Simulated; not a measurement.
C3H6Si, SMILES `C=C[Si]C` (charge 0, multiplicity 1).

Cartesian coordinates (Å):
```xyz
10

C      2.1824     0.2082    -0.0850
C      0.8558     0.2091    -0.2688
Si    -0.2604     0.7796     1.1383
C     -1.9398     0.5643     0.2625
H      2.6160     0.5270     0.8590
H      2.8887    -0.1024    -0.8498
H      0.4786    -0.1211    -1.2368
H     -2.0676    -0.4854    -0.0304
H     -2.7912     0.8561     0.8774
H     -1.9625     1.1464    -0.6664
```
Charge 0, multiplicity 1.

### Question
Give the natural occupations of the active orbitals, the CASSCF energy and the corrected energy for frozen-core SC-NEVPT2@CASSCF(2e,2o)/cc-pVTZ // B3LYP-D3(BJ)/def2-TZVP.

### Answer

The natural occupations comes out as 1.92, 0.08 and the CASSCF energy is -406.0385 Ha. The corrected energy is -406.6167 Ha.
